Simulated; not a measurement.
Species: Lu. Configuration: [Kr] 4d10 4f14 5s2 5p4 5d1 6s2 6d2 (not the ground configuration).

Calculated with a radial shooting solver on a logarithmic mesh with Libxc functionals: scalar-relativistic Kohn-Sham, TASK exchange with Perdew-Wang LDA correlation, spin-polarised, spherical densities, finite nucleus; open shells are filled with parallel spins first (spin-orbit coupling, left out, can overturn this in heavy ions); meta-GGA in the generalised Kohn-Sham scheme; Fermi nuclear charge, rms radius 5.37 fm.

Energy parts (eV):
part                      energy
total                 -396141.15
kinetic                432713.34
electron-nucleus      -975036.36
Hartree                154270.62
exchange-correlation    -8088.76

Orbitals (lengths in bohr, moments of r in powers of bohr):
orbital	occ.	eigenvalue (eV)	<r>	<r^4>
1s up	1	-63337.15	0.01933	7.095e-07
1s down	1	-63336.89	0.01933	7.095e-07
2s up	1	-10829.14	0.08189	0.0001085
2s down	1	-10828.94	0.08189	0.0001085
2p up	3	-9529.388	0.07296	0.00008377
2p down	3	-9529.112	0.07296	0.00008377
3s up	1	-2478.453	0.2127	0.004042
3s down	1	-2478.412	0.2127	0.004042
3p up	3	-2087.009	0.2124	0.004305
3p down	3	-2086.932	0.2124	0.004305
3d up	5	-1615.244	0.1926	0.003351
3d down	5	-1615.105	0.1926	0.003351
4s up	1	-514.0817	0.4794	0.09838
4s down	1	-513.9095	0.4794	0.09828
4p up	3	-384.9913	0.5093	0.1312
4p down	3	-384.8051	0.5092	0.1308
4d up	5	-215.5273	0.5495	0.2022
4d down	5	-215.2211	0.5485	0.1995
5s up	1	-83.7961	1.158	3.370
5s down	1	-79.9837	1.142	3.190
5p up	3	-52.0133	1.342	6.400
5p down	1	-47.3988	1.329	6.368
4f up	7	-28.6590	0.7069	1.112
4f down	7	-27.5840	0.6897	0.9710
5d up	1	-14.6287	1.919	32.38
6s up	1	-12.7889	2.880	132.9
6s down	1	-12.1664	3.028	150.8
6d up	2	-1.1316	7.656	6255

The highest occupied level is 6d up at -1.132 eV. The density falls to 0.001 e/bohr^3 at r = 5.09 bohr. Summed over all electrons, <r^2> = 181.0 bohr^2, which gives a Langevin (diamagnetic) susceptibility term of -143 x 10^-6 cm^3/mol.

Empty levels of this run are not shown, since the potential may be unsettled where no density lies.

The run behind this needed 0.6 s of wall time on one thread (processor not recorded).
